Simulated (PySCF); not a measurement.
BiI2 (SMILES [I][Bi+][I]), charge +1, singlet, geometry from GFN2-xTB (such geometries of metal compounds can be far from the true shape) (core potentials on Bi, I); M062X/def2-SVP (PySCF).

This input is right and runs as meant.

Input for PySCF:
```python
from pyscf import gto, scf, dft

mol = gto.Mole()
mol.atom = '''
    Bi    0.867673    0.431136    0.277186
    I    -1.008840    1.166166   -1.524757
    I    -0.349968   -1.841342    1.090673
'''
mol.basis = 'def2-svp'
mol.ecp = {'Bi': 'def2-svp', 'I': 'def2-svp'}
mol.charge = 1
mol.spin = 0
mol.verbose = 4
mol.build()

mf = dft.RKS(mol)
mf.xc = 'm062x'
mf.kernel()
mf.analyze()
```

It converges to -809.53281 Eh.

Edit:
```diff
 mf = dft.RKS(mol)
-mf.xc = 'm062x'
+mf0 = mf
+mf = mf0.density_fit(auxbasis='def2-universal-jkfit')
+mf0.xc = 'm062x'
 mf.kernel()
```

**Question.** Predict the outcome of the edited job.

**Answer.** xc was set on the first object after density_fit() had made a second one. The run ends without an error, but with the wrong result: -808.75326 Eh against -809.53281 Eh for the correct input (489.2 kcal/mol). Signs: functional in use LDA,VWN in place of m062x.

Edit:
```diff
 mol.spin = 0
+mol.unit = 'Bohr'
 mol.build()
```

**Question.** Predict the outcome of the edited job.

**Answer.** unit='Bohr' was typed over coordinates in ångström. The run ends without an error, but with the wrong result: -803.18039 Eh against -809.53281 Eh for the correct input (6.35 Eh). Signs: nuclear repulsion 580.10 Eh in place of 306.97 Eh.

Edit:
```diff
 '''
-mol.basis = 'def2-svp'
-mol.ecp = {'Bi': 'def2-svp', 'I': 'def2-svp'}
+mol.basis = 'def2-sp'
+mol.ecp = {'Bi': 'def2-sp', 'I': 'def2-sp'}
 mol.charge = 1
```

**Question.** What does the program do after this edit?

**Answer.** The basis name is misspelt as def2-sp. The program stops before any SCF cycle: `pyscf.lib.exceptions.BasisNotFoundError: def2-sp`.

Edit:
```diff
 mf.xc = 'm062x'
+mf.max_cycle = 2
 mf.kernel()
```

**Question.** What does the program do after this edit?

**Answer.** max_cycle is too small for the SCF. The run doesn't converge: `SCF not converged.`.
